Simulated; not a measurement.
Reactions of `C#CBP`.

Computed with an electronic-structure code on PBE0-D4/def2-TZVP structures; ΔE is electronic, products minus reactants. CCSD(T)/CBS adds triple-zeta CCSD(T) − MP2 to the extrapolated MP2 energy (def2 sets, frozen cores). This one scheme is used for every species. Scalar relativity is left out up to krypton. One conformer a species, not always the lowest.

Task: Order these by ΔE at CCSD(T)/CBS, lowest first. (An estimate is asked.)
A. `C#CBP` + `[ZnH2]` → `C#C[BH][ZnH]` + PH₃
B. `C#CBP` + CH₃SH → `CSP` + `BC#C`
C. `C#CBP` + `N[SiH2]F` → `F[SiH2]NP` + `BC#C`

Result: B (+21.4 kJ/mol), A (+42.0 kJ/mol), C (+53.8 kJ/mol).

Largest T1 diagnostic: 0.017, for `C#CBP`.

Wall times of runs on species here: PBE0-D4/def2-TZVP vibrational analysis (8 runs), 7.5 s to 2.3 min each. They ran on 2 to 4 threads of various Arm Neoverse and Intel Xeon processors (where recorded). Some shared hosts; development build.
